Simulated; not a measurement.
Consider the isomerisation: `C=CC[SiH2]F` → `C[Si@H]1C[C@H]1F`.

Program: an electronic-structure code. Geometries: PBE0-D4/def2-TZVP. ΔE: electronic, gas phase. CCSD(T)/CBS adds triple-zeta CCSD(T) − MP2 to the extrapolated MP2 energy (def2 sets, frozen cores). One conformer a species, not always the lowest.

| species | CCSD/def2-TZVPP energy (Eh) |
| --- | --- |
| `C=CC[SiH2]F` | -507.11753 |
| `C[Si@H]1C[C@H]1F` | -507.02610 |

**Question.** Work out ΔE.

**Answer.** ΔE = (-507.02610) − (-507.11753) = 0.09143 Eh = +240.0 kJ/mol. CCSD(T)/CBS gives +238.2 kJ/mol.

Largest T1 diagnostic among the species: 0.011.

From PBE to PBE0 (25 % exact exchange), in def2-TZVPP and without D4, ΔE moves by +6.6 kJ/mol. In def2-TZVPP, CCSD(T) changes the Hartree–Fock value by −31.8 kJ/mol (the triples alone add −3.3 kJ/mol) and MP2 changes it by −29.4 kJ/mol.

Wall-clock time of a run on species here: PBE0-D4/def2-TZVP vibrational analysis, 81 s. It ran on one NVIDIA H100 GPU, with 2 threads of AMD EPYC 7R13. Shared host and GPU; development build.
